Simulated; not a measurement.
Values are calculated unless marked as measured or tabulated.
Charge is removed step by step from the 4s1/2 level of Bh, starting from [Rn] 5f14 6d5 7s2. Level of theory: Dirac Kohn-Sham, PBE, spin-unpolarised, spherical densities, finite nucleus; open shells are shared between the two j in proportion to 2j + 1; Fermi nuclear charge, rms radius 5.97 fm (estimated from 0.836 A^(1/3) + 0.57 fm) (a radial shooting solver on a logarithmic mesh with Libxc functionals).

removed (e),E - E(0) (eV),eigenvalue (eV),E minus straight line (eV)
0,0.000,-2464.6,0.000
0.125,308.44,-2470.4,-2.559
0.25,617.60,-2476.2,-4.398
0.375,927.48,-2482.0,-5.512
0.5,1238.1,-2487.9,-5.895
0.625,1549.4,-2493.8,-5.540
0.75,1861.5,-2499.7,-4.443
0.875,2174.4,-2505.7,-2.598
1,2488.0,-2511.8,0.000

Removing the whole electron costs 2488.0 eV by Delta-SCF, against 2464.6 eV from minus the eigenvalue at the starting occupation. Slater's transition state (half an electron removed) gives 2487.9 eV. Integrating minus the eigenvalue over the occupation (Janak's theorem) gives 2488.0 eV. The mean slope of the eigenvalue, de/dn, is 47.1 eV per electron.

Cost: 9 timed runs behind this took 0.28 s of wall time each, on one thread (processor not recorded).
